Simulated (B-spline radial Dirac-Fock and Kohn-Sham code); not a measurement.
## Magnetic form factor of the 5f shell of Db¹⁰⁺

System: the Db¹⁰⁺ ion in the configuration 1s2 2s2 2p6 3s2 3p6 3d10 4s2 4p6 4d10 4f14 5s2 5p6 5d10 5f9 6s2 6p6 (tabulated as the ground configuration, which this calculation does not bear out).

Level of theory: Dirac-Fock densities; a radial atomic solver. ⟨j_K⟩ is the integral of the 5f radial density with the spherical Bessel function j_K(4πsr), s = sin θ/λ.

Hund's rules give S = 5/2, L = 5, J = 15/2 for 5f9, so g = 1.333, and the dipole approximation is F = ⟨j0⟩ + C₂⟨j2⟩ with C₂ = (2 − g)/g = 0.500.

| s (Å⁻¹) | ⟨j0⟩ | ⟨j2⟩ | ⟨j4⟩ | ⟨j6⟩ | F (dipole) |
| --- | --- | --- | --- | --- | --- |
| 0 | 1.0000 | 0.0000 | 0.0000 | 0.0000 | 1.0000 |
| 0.05 | 0.9865 | 0.0054 | 0.0000 | 0.0000 | 0.9892 |
| 0.1 | 0.9469 | 0.0210 | 0.0002 | 0.0000 | 0.9574 |
| 0.15 | 0.8843 | 0.0451 | 0.0008 | 0.0000 | 0.9069 |
| 0.2 | 0.8032 | 0.0752 | 0.0025 | 0.0001 | 0.8408 |
| 0.25 | 0.7092 | 0.1083 | 0.0057 | 0.0002 | 0.7633 |
| 0.3 | 0.6081 | 0.1413 | 0.0108 | 0.0005 | 0.6788 |
| 0.35 | 0.5056 | 0.1715 | 0.0179 | 0.0012 | 0.5914 |
| 0.4 | 0.4066 | 0.1967 | 0.0271 | 0.0023 | 0.5050 |
| 0.45 | 0.3151 | 0.2153 | 0.0380 | 0.0041 | 0.4227 |
| 0.5 | 0.2336 | 0.2267 | 0.0502 | 0.0066 | 0.3470 |
| 0.6 | 0.1065 | 0.2282 | 0.0755 | 0.0141 | 0.2206 |
| 0.7 | 0.0269 | 0.2064 | 0.0979 | 0.0247 | 0.1301 |
| 0.8 | -0.0131 | 0.1705 | 0.1136 | 0.0371 | 0.0721 |
| 0.9 | -0.0251 | 0.1294 | 0.1208 | 0.0497 | 0.0395 |
| 1 | -0.0204 | 0.0900 | 0.1196 | 0.0609 | 0.0246 |
| 1.1 | -0.0077 | 0.0565 | 0.1116 | 0.0695 | 0.0205 |
| 1.2 | 0.0069 | 0.0306 | 0.0990 | 0.0749 | 0.0222 |
| 1.4 | 0.0296 | 0.0014 | 0.0678 | 0.0756 | 0.0303 |
| 1.6 | 0.0380 | -0.0057 | 0.0386 | 0.0662 | 0.0352 |

Radial moments of the shell: ⟨r²⟩ = 0.7395, ⟨r⁴⟩ = 0.8756, ⟨r⁶⟩ = 1.544 in powers of bohr.
